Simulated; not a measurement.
Consider the atomization: `S=CN1C=[C]1[ZnH]` → 3 C• + 3 H• + N• + S• + Zn (atom).

Computed with an electronic-structure code on PBE0-D4/def2-TZVP structures; ΔE is electronic, products minus reactants. CCSD(T)/CBS is the MP2 limit (def2-TZVPP, def2-QZVPP) plus CCSD(T) − MP2 in def2-TZVPP, frozen cores. This one scheme is used for every species, atoms too. For atomizations the MP2-based limit and the directly extrapolated one differ by several kJ/mol either way, and by 10 to 25 for some Ge, Se and Sn compounds, so smaller differences from it don't rank the levels. Functionals use def2-TZVPP. HSE06 is defined as in plane-wave codes. Open shells (•) are unrestricted, without spin–orbit coupling. Spin–orbit coupling would lower the free atoms: a little for C, S. Scalar relativity is left out up to krypton. Each species was taken in one conformer, which may not be the lowest.

`S=CN1C=[C]1[ZnH]`:

Cartesian coordinates in Å:
```
S 1.685 -1.542 -1.896
C 0.360 -0.663 -1.541
N -0.328 -0.728 -0.373
C 0.283 -0.916 0.893
C -0.303 0.236 0.822
Zn -0.956 1.963 1.302
H -0.122 -0.022 -2.282
H 0.859 -1.674 1.395
H -1.478 3.345 1.681
```

| level | ΔE (eV) | difference from CCSD(T)/CBS |
| --- | --- | --- |
| PBE-D4 | 34.54 | 2.18 |
| r2SCANh-D4 | 32.59 | 0.23 |
| HSE06-D4 | 33.26 | 0.90 |
| ωB97X-V | 32.80 | 0.44 |
| PBE-QIDH | 32.58 | 0.22 |
| PBE | 34.29 | 1.93 |
| r2SCANh | 32.52 | 0.16 |
| HF/def2-TZVPP | 20.38 | -11.98 |
| MP2/def2-TZVPP | 32.59 | 0.23 |
| CCSD/def2-TZVPP | 30.24 | -2.12 |
| CCSD(T)/CBS | 32.36 | 0 |

Largest T1 diagnostic among the species: 0.019.

From r2SCAN to r2SCAN0 (25 % exact exchange), in def2-TZVPP and without D4, ΔE moves by −1.07 eV: exact exchange takes away binding that semilocal exchange gives to molecules. Leaving LDA and LC-ωPBE aside and taking each functional with its dispersion term where it has one, the values, not all of them listed here, spread over 3.80 eV, from BHLYP-D4 to PBE-D4. LDA lies +5.20 eV from PBE without D4, its usual overbinding.

Wall times of runs on species here (9 atoms): PBE-D4/def2-TZVPP single point, 3.6 s; LC-wPBE/def2-TZVPP single point, 3.8 s; BHLYP-D4/def2-TZVPP single point, 5.5 s; r2SCANh-D4/def2-TZVPP single point, 7.5 s; PBE0-D4/def2-TZVP relaxation, 95 s; PBE0-D4/def2-TZVP vibrational analysis, 3.6 min. They ran on 4 threads of Arm Neoverse V1. The hosts were shared with other jobs. The program was a development build.
